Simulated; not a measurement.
Reactions of `CCC(C)N`.

Gas-phase electronic energies from the program, PBE0-D4/def2-TZVP geometries. CBS: MP2 limit from def2 TZ/QZ plus the TZ coupled-cluster correction, frozen cores. This one scheme is used for every species, atoms too. Functionals use def2-TZVPP. B3LYP here is the variant with VWN-RPA as its local correlation; programs differ in this. Open shells (•) are unrestricted, without spin–orbit coupling. Spin–orbit coupling would lower the free atoms: a little for C. Bonds to Ge are less sure, by a few kJ/mol each and by 10 to 20 or more in all where they break to atoms, as the def2 sets lack core-valence functions. Scalar relativity is left out up to krypton. One conformer a species, not always the lowest.

```json
{"reaction": "`CCC(C)N` → `[CH2]` (triplet) + `CC(C)N`", "B3LYP-D4 (kJ/mol)": "425", "B2PLYP (kJ/mol)": "422", "MP2/CBS(def2) (kJ/mol)": "446", "CCSD(T)/CBS(def2) (kJ/mol)": "433"}
{"reaction": "`CCC(C)N` + H–F → `CCC(N)F` + CH₄", "B3LYP-D4 (kJ/mol)": "-24", "B2PLYP (kJ/mol)": "-23", "MP2/CBS(def2) (kJ/mol)": "4", "CCSD(T)/CBS(def2) (kJ/mol)": "-5"}
{"reaction": "`CCC(C)N` → 4 C• + 11 H• + N•", "B3LYP-D4 (kJ/mol)": "6163", "B2PLYP (kJ/mol)": "6093", "MP2/CBS(def2) (kJ/mol)": "6192", "CCSD(T)/CBS(def2) (kJ/mol)": "6150"}
{"reaction": "`CCC(C)N` + H₂O → `CC(N)O` + ethane", "B3LYP-D4 (kJ/mol)": "8", "B2PLYP (kJ/mol)": "6", "MP2/CBS(def2) (kJ/mol)": "27", "CCSD(T)/CBS(def2) (kJ/mol)": "21"}
{"reaction": "`CCC(C)N` + H₂S → `CCC(C)S` + NH₃", "B3LYP-D4 (kJ/mol)": "-22", "B2PLYP (kJ/mol)": "-21", "MP2/CBS(def2) (kJ/mol)": "-32", "CCSD(T)/CBS(def2) (kJ/mol)": "-25"}
{"reaction": "`CCC(C)N` + `C[O][GeH]([OH])[Cl]` → `C[O][GeH]([Cl])[O]C` + `CCCN`", "B3LYP-D4 (kJ/mol)": "56", "B2PLYP (kJ/mol)": "60", "MP2/CBS(def2) (kJ/mol)": "73", "CCSD(T)/CBS(def2) (kJ/mol)": "67"}
{"reaction": "`CCC(C)N` + BH₃ → `BCC(C)N` + CH₄", "B3LYP-D4 (kJ/mol)": "-59", "B2PLYP (kJ/mol)": "-57", "MP2/CBS(def2) (kJ/mol)": "-55", "CCSD(T)/CBS(def2) (kJ/mol)": "-55"}
{"reaction": "`CCC(C)N` → `[CH2]` (triplet) + `CCCN`", "B3LYP-D4 (kJ/mol)": "436", "B2PLYP (kJ/mol)": "434", "MP2/CBS(def2) (kJ/mol)": "462", "CCSD(T)/CBS(def2) (kJ/mol)": "448"}
```

Largest T1 diagnostic: 0.011, for `C[O][GeH]([Cl])[O]C`.

Wall times of runs on species here (2 to 16 atoms): PBE0-D4/def2-TZVPP single point (17 runs), 0.15 to 6.5 s each on 2 to 4 threads, plus one NVIDIA H100 GPU for one of the runs; B3LYP-D4/def2-TZVPP single point (17 runs), 0.25 to 7 s each on 2 to 4 threads, plus one NVIDIA H100 GPU for one of the runs; CCSD(T)/def2-TZVPP single point (17 runs), 0.25 s to 17 min each on 2 to 4 threads, plus one NVIDIA H100 GPU for one of the runs; PBE0-D4/def2-TZVP relaxation (17 runs), 0.6 to 50 s each on 2 to 4 threads, plus one NVIDIA H100 GPU for one of the runs. They ran on various AMD EPYC, Arm Neoverse and Intel Xeon processors (where recorded). Some hosts and some GPUs were shared with other jobs. The program was a development build.
